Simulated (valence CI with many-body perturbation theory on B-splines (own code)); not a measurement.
# Questions on Cf91+

Calculated by relativistic CI+MBPT: five valence electrons over a frozen Dirac-Fock core [He], radial functions for each j: 9 s, 9 p, 8 d, 6 f, 3 g, 1 h, with the one-electron correlation potential Σ1 (screened to all orders), the two-electron term Σ2, the three-electron term Σ3, Breit, model QED; selected single and double excitations, second order for the rest (own B-spline code, finite nucleus).

No measured spectrum was set against this ion. As an estimate, large intervals hold to a few tenths of a per cent, small ones and those within an open d or f shell to about a per cent. Among the levels kept, up to 1500 cm⁻¹ of a level comes from second order outside the variational space, and about a tenth of that is noise between levels of different J, which matters for small intervals.

Levels are named by their leading jj configuration (3d3/2^4 stands for four electrons in 3d with j = 3/2), which in mixed levels can hold well under half, so a name can repeat and another be missing.

Rates and lifetimes use the calculated energies. Strong lines usually hold to 10 to 20 %, long lifetimes can be off by a factor of two.

**Question.** What is the ground level?

**Answer.** (2s^2 2p1/2^2 2p3/2) J=3/2, composition 50 % 2s2 2p3 2P° + 28 % 2s2 2p3 2D° + 23 % 2s2 2p3 4S°, g = 1.274.

**Question.** Where does the other parity begin?

**Answer.** At (2s 2p1/2^2 2p3/2^2) J=5/2, 439.4 Ry.

**Question.** What are the static dipole polarisabilities of the lowest levels?

**Answer.** (2s^2 2p1/2^2 2p3/2) J=3/2 1.21e-05 (tensor 1.9e-06) bohr³, of which the core gives 5.11e-08.

**Question.** How well does LS coupling describe the low levels?

**Answer.** Among the lowest 20 levels the leading LS term, summed over configurations, holds 64 % on average. For single configurations the figures are 64 % in LS and 100 % in jj coupling. Terms mix most in the J = 3/2 level at 1245.6 Ry, where the leading one holds 36 %.

**Question.** Name the longest-lived excited levels whose lifetime is computed, and their main decay.

**Answer.** (2s^2 2p1/2 2p3/2^2) J=5/2 at 400.0 Ry lives 3.99 ps, mostly by M1 to (2s^2 2p1/2^2 2p3/2) J=3/2; (2s^2 2p1/2 2p3/2^2) J=1/2 at 406.5 Ry lives 1.39 ps, mostly by M1 to (2s^2 2p1/2^2 2p3/2) J=3/2.

The run behind this took 2.4 min on one thread of Arm Neoverse V2. The host was shared with other jobs.
